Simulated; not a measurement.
Numerical settings for neutral roentgenium, [Rn] 5f14 6d10 7s1. Calculated with a radial shooting solver on a logarithmic mesh with Libxc functionals: scalar-relativistic Kohn-Sham, PBE, spin-polarised, spherical densities, finite nucleus; open shells are filled with parallel spins first (spin-orbit coupling, left out, can overturn this in heavy ions); Fermi nuclear charge, rms radius 6.05 fm (estimated from 0.836 A^(1/3) + 0.57 fm). The defaults (mesh step 0.008 in ln r, mesh end at 40 bohr or more with all orbitals vanishing there, Anderson mixing 0.5 over 9 steps, residual threshold near 1e-9 with the energy settled to 1e-9 hartree or 1e-11 of itself, here a cap of 81 iterations) give E = -45781.155 hartree and 6d at -6.152 eV in 15 iterations. Run on one thread of a shared host, so times are rough (Intel(R) Xeon(R) Platinum 8488C): 0.68 s of CPU time, 0.68 s wall, 15 iterations on 2440 mesh points. Changes against that run (0 stands for a change within the tolerance of the run):

setting                     iterations         converged  E (mhartree)  e(6d) (meV)  CPU (s)
mesh step in ln r 0.02              15               yes      +0.00482            0      0.3
mesh step in ln r 0.2                4                no      diverged            -     0.02
mesh step in ln r 0.012             15               yes             0            0     0.47
mesh end (bohr) 20                  15               yes             0            0     0.65
mesh end (bohr) 1                   14  level above zero     +5.09e+05    +9.16e+05     0.49
residual threshold 0.1              10               yes      +0.00157        +2.98     0.52
residual threshold 1e-13            32               yes             0            0     0.93
mixing 1                            14               yes             0            0     0.66
linear mixing, mixing 0.05          81                no          -106        -72.9        3
linear mixing, mixing 0.5           31               yes             0            0     0.84
mixing history 20                   21               yes             0            0     0.61
iteration cap 8                      8                no      -0.00753        -2.97     0.31

Settled on a wrong energy, with an occupied level pushed above zero by the early mesh end: mesh end (bohr) 1 (+509 hartree). Apart from these: no run marked as converged misses the energy by more than 1 mhartree. A mesh that ends early acts as a hard wall.
